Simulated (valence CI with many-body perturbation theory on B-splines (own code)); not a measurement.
**Level structure of Cf67+**

Computed by valence CI with perturbative core correlation (CI+MBPT): three valence electrons over a frozen Dirac-Fock core [Ar] 3d10, radial functions for each j: 11 s, 11 p, 10 d, 8 f, 5 g, 2 h, with the one-electron correlation potential Σ1, the two-electron term Σ2, the three-electron term Σ3, Breit, model QED; selected CI, second order for the rest, scaled by the run's own slope (own B-spline code, finite nucleus).

No measured spectrum was set against this ion. As an estimate, large intervals hold to a few tenths of a per cent, small ones and those within an open d or f shell to about a per cent.

Levels 136 to 171 of 171, with energies above the lowest level, (4s^2 4p1/2) J=1/2. "Leading %" is the weight of the configuration and term that name the level; weights of strongly mixed levels are sums over their largest components and can fall short. In the jj column 3d3/2^4 stands for four electrons in 3d with j = 3/2. Lifetimes count E1, E2, E3, M1 and M2 decay at the calculated energies, and are blank where another channel may lead or the interval is too uncertain; long ones can be off by a factor of two.

| No. | Configuration | Term | J | E (Ry) | Leading % | Lifetime | g | Leading jj |
| --- | --- | --- | --- | --- | --- | --- | --- | --- |
| 136 | 4p 4d2 | 2D° | 3/2 | 139.45 | 28 | 425 fs | 1.287 | 4p1/2 4d5/2^2 (94 %) |
| 137 | 4s 4d 4f | 4G° | 7/2 | 139.46 | 44 | 101 fs | 1.006 | 4s 4d3/2 4f5/2 (89 %) |
| 138 | 4p 4d2 | 2F° | 5/2 | 139.52 | 37 | 388 fs | 1.064 | 4p1/2 4d5/2^2 (91 %) |
| 139 | 4s 4d 4f | 2P° | 3/2 | 139.98 | 31 | 102 fs | 1.289 | 4s 4d3/2 4f5/2 (95 %) |
| 140 | 4s 4d 4f | 4D° | 1/2 | 140.11 | 52 | 94.2 fs | 0.469 | 4s 4d3/2 4f5/2 (94 %) |
| 141 | 4p 4d2 | 2P° | 1/2 | 140.40 | 69 | 455 fs | 0.652 | 4p1/2 4d5/2^2 (96 %) |
| 142 | 4s 4d 4f | 4G° | 9/2 | 140.49 | 29 | 117 fs | 1.146 | 4s 4d3/2 4f7/2 (96 %) |
| 143 | 4s 4d 4f | 4F° | 7/2 | 140.50 | 32 | 126 fs | 1.113 | 4s 4d3/2 4f7/2 (91 %) |
| 144 | 4s 4d 4f | 4P° | 5/2 | 140.88 | 33 | 122 fs | 1.304 | 4s 4d3/2 4f7/2 (97 %) |
| 145 | 4p2 4d | 2D | 3/2 | 141.04 | 32 | 52.1 fs | 1.163 | 4p3/2^2 4d3/2 (99 %) |
| 146 | 4s 4d 4f | 4H° | 11/2 | 141.06 | 59 | 121 fs | 1.127 | 4s 4d3/2 4f7/2 (90 %) |
| 147 | 4s 4d 4f | 2G° | 7/2 | 141.21 | 30 | 102 fs | 1.103 | 4s 4d3/2 4f7/2 (93 %) |
| 148 | 4s 4d 4f | 2H° | 9/2 | 141.37 | 60 | 124 fs | 0.967 | 4s 4d3/2 4f7/2 (90 %) |
| 149 | 4p2 4d | 4P | 1/2 | 141.50 | 49 | 52.3 fs | 1.711 | 4p3/2^2 4d3/2 (98 %) |
| 150 | 4p2 4d | 4D | 5/2 | 141.51 | 27 | 52.3 fs | 1.159 | 4p3/2^2 4d3/2 (97 %) |
| 151 | 4s 4d 4f | 2F° | 5/2 | 141.66 | 36 | 99.0 fs | 1.145 | 4s 4d3/2 4f7/2 (93 %) |
| 152 | 4p2 4d | 2F | 7/2 | 141.76 | 43 | 51.5 fs | 1.098 | 4p3/2^2 4d3/2 (98 %) |
| 153 | 4s 4d 4f | 2P° | 3/2 | 141.99 | 40 | 97.4 fs | 1.105 | 4s 4d3/2 4f7/2 (90 %) |
| 154 | 4p2 4d | 2D | 3/2 | 142.62 | 70 | 53.3 fs | 0.842 | 4p3/2^2 4d3/2 (98 %) |
| 155 | 4s 4d 4f | 4G° | 9/2 | 144.99 | 53 | 501 fs | 1.126 | 4s 4d5/2 4f5/2 (97 %) |
| 156 | 4s 4d 4f | 4G° | 7/2 | 145.05 | 31 | 458 fs | 1.135 | 4s 4d5/2 4f5/2 (97 %) |
| 157 | 4s 4d 4f | 4D° | 5/2 | 145.18 | 42 | 453 fs | 1.160 | 4s 4d5/2 4f5/2 (97 %) |
| 158 | 4s 4d 4f | 4D° | 3/2 | 145.45 | 46 | 439 fs | 1.140 | 4s 4d5/2 4f5/2 (97 %) |
| 159 | 4s 4d 4f | 2H° | 11/2 | 145.65 | 40 | 471 fs | 1.154 | 4s 4d5/2 4f5/2 (83 %) |
| 160 | 4s 4d 4f | 4P° | 1/2 | 145.69 | 81 | 464 fs | 2.169 | 4s 4d5/2 4f5/2 (99 %) |
| 161 | 4s 4d 4f | 2G° | 7/2 | 145.82 | 65 | 418 fs | 0.956 | 4s 4d5/2 4f5/2 (89 %) |
| 162 | 4s 4d 4f | 2F° | 5/2 | 146.13 | 56 | 449 fs | 0.933 | 4s 4d5/2 4f5/2 (96 %) |
| 163 | 4s 4d 4f | 4H° | 13/2 | 146.23 | 100 | 979 fs | 1.221 | 4s 4d5/2 4f7/2 (100 %) |
| 164 | 4s2 5s | 2S | 1/2 | 146.28 | 99 | 19.3 fs | 1.993 | 4s^2 5s (99 %) |
| 165 | 4s 4d 4f | 2D° | 3/2 | 146.30 | 53 | 445 fs | 1.048 | 4s 4d5/2 4f5/2 (87 %) |
| 166 | 4s 4d 4f | 2H° | 9/2 | 146.53 | 45 | 489 fs | 1.047 | 4s 4d5/2 4f5/2 (59 %) |
| 167 | 4s 4d 4f | 4F° | 9/2 | 146.60 | 44 | 508 fs | 1.147 | 4s 4d5/2 4f7/2 (64 %) |
| 168 | 4s 4d 4f | 2P° | 1/2 | 146.77 | 74 | 421 fs | 0.618 | 4s 4d5/2 4f5/2 (96 %) |
| 169 | 4p2 4d | 2F | 7/2 | 146.83 | 51 | 85.9 fs | 1.239 | 4p3/2^2 4d5/2 (99 %) |
| 170 | 4p2 4d | 4F | 9/2 | 146.88 | 64 | 87.2 fs | 1.245 | 4p3/2^2 4d5/2 (99 %) |
| 171 | 4s 4d 4f | 2F° | 7/2 | 147.28 | 62 | 635 fs | 1.098 | 4s 4d5/2 4f7/2 (92 %) |

Where two levels of one J and parity lie close, their mixing, g and order are uncertain.

Time and hardware: the calculation behind this took 88 s of wall time on one thread of Arm Neoverse V2. The host was shared with other jobs, which can slow a run.
